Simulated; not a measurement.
The numbers below are computed, except where a source is named.
Xe, configuration [Kr] 4d10 5s2 5p5.75 6p0.25 (fractional occupations, a model configuration).

Level of theory: scalar-relativistic Kohn-Sham, r2SCAN, spin-unpolarised, spherical densities, finite nucleus; meta-GGA in the generalised Kohn-Sham scheme; Fermi nuclear charge, rms radius 4.7859 fm (a radial shooting solver on a logarithmic mesh with Libxc functionals).

Energy parts (eV):
total: -202668.902
kinetic: 213125.044
electron-nucleus: -490404.883
Hartree: 79702.697
exchange-correlation: -5091.760

Orbitals (lengths in bohr, moments of r in powers of bohr; <r^-3> diverges for s and p1/2; r(max) is where P^2 peaks):
| orbital | occ. | eigenvalue (eV) | r(max) | <r^-3> |
|---|---|---|---|---|
| 1s | 2 | -34432.93 | 0.01716 | - |
| 2s | 2 | -5377.836 | 0.09691 | - |
| 2p | 6 | -4822.523 | 0.07782 | 6170 |
| 3s | 2 | -1108.301 | 0.2785 | - |
| 3p | 6 | -927.8063 | 0.2726 | 1196 |
| 3d | 10 | -660.5406 | 0.2263 | 163.9 |
| 4s | 2 | -204.0028 | 0.6615 | - |
| 4p | 6 | -146.5472 | 0.6935 | 235.7 |
| 4d | 10 | -62.4996 | 0.7479 | 25.17 |
| 5s | 2 | -22.1314 | 1.630 | - |
| 5p | 5.75 | -10.1540 | 1.902 | 24.16 |
| 6p | 0.25 | -0.4253 | 13.33 | 0.1226 |

The highest occupied level is 6p at -0.425 eV. The electron density at the nucleus is 2.805e+05 e/bohr^3 (large components only). The density falls to 0.001 e/bohr^3 at r = 4.32 bohr. Summed over all electrons, <r^2> = 116.7 bohr^2, which gives a Langevin (diamagnetic) susceptibility term of -92.4 x 10^-6 cm^3/mol.

Time and hardware: the run behind this took 0.13 s of wall time on one thread (processor not recorded).
